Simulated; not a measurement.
A run on C5H13InO (`C[O][In]([CH3])[CH](C)C`) with other settings.

```yaml
crystal:
  periodic: [false, false, false]
  atoms:
    - {symbol: C, position_ang: [1.173616, -2.718339, -0.862048]}
    - {symbol: O, position_ang: [0.449765, -1.683814, -0.125329]}
    - {symbol: In, position_ang: [0.364763, 0.356536, -0.666736]}
    - {symbol: C, position_ang: [1.540059, 0.752159, -2.546980]}
    - {symbol: C, position_ang: [-0.924347, 1.297679, 0.949183]}
    - {symbol: C, position_ang: [-0.214695, 1.109298, 2.370269]}
    - {symbol: C, position_ang: [-2.374103, 0.622261, 0.932088]}
    - {symbol: H, position_ang: [1.972971, -3.215759, -0.193893]}
    - {symbol: H, position_ang: [0.456044, -3.552767, -1.210800]}
    - {symbol: H, position_ang: [1.719254, -2.327882, -1.805219]}
    - {symbol: H, position_ang: [1.484194, 1.852307, -2.855368]}
    - {symbol: H, position_ang: [2.636078, 0.464846, -2.374925]}
    - {symbol: H, position_ang: [1.126789, 0.101532, -3.395032]}
    - {symbol: H, position_ang: [-1.023123, 2.418291, 0.718280]}
    - {symbol: H, position_ang: [-0.880880, 1.530144, 3.211591]}
    - {symbol: H, position_ang: [-0.031546, 0.000044, 2.602580]}
    - {symbol: H, position_ang: [0.795779, 1.651152, 2.434513]}
    - {symbol: H, position_ang: [-2.308202, -0.513623, 1.084823]}
    - {symbol: H, position_ang: [-2.937204, 0.810357, -0.050911]}
    - {symbol: H, position_ang: [-3.025223, 1.045568, 1.783925]}
basis:
  gaussian: {orbitals: def2-TZVPD, fitting: {mean_field: def2-universal-jkfit}, final_grid: {core_spheres: 20, valence_spheres: 16, degree: 47}}
total_charge: 1
magnetization: {spin_polarized: true, initial_magnetization: 1}
hamiltonian: {xc: {name: HSE06}}
```

```sh
$ dft run in.yaml --threads 2 --pin off --events-out ev --progress --plain --max-ram 32768MiB --backend cuda --devices 0, --max-vram 18GiB
```

Shortened log:

```
Functional definition: HSE06
904 factors; integrals over basis functions are off by at most 8.7e-1 eV
904 factors; integrals over basis functions are off by at most 2.1e-7 eV
mean field evaluation 1: about -12574.1870 eV, gradient 7.9e1 eV
mean field evaluation 2: about -12397.0611 eV, gradient 1.6e2 eV
mean field evaluation 4: about -12600.1924 eV, gradient 1.7e1 eV
mean field evaluation 8: about -12600.1046 eV, gradient 1.9e1 eV
mean field evaluation 16: about -12602.0789 eV, gradient 8.9e-2 eV
mean field -12602.08404143 eV, -463.1180465231 hartree, gradient 2.8e-6 eV, S^2 0.764751; 6 other end points of the search recorded, 0 dependent functions left out
reference -12602.08410776 eV, -463.1180489610 hartree; 36, 35 occupied and 362, 363 virtual orbitals, 904 factors
Total energy: -12602.08410776 eV, -463.1180489610 hartree
```

Run time 20 s (2 threads of an AMD EPYC 7R13 on a shared host and a share of an NVIDIA H100 80 GB); peak host memory 1 GiB.
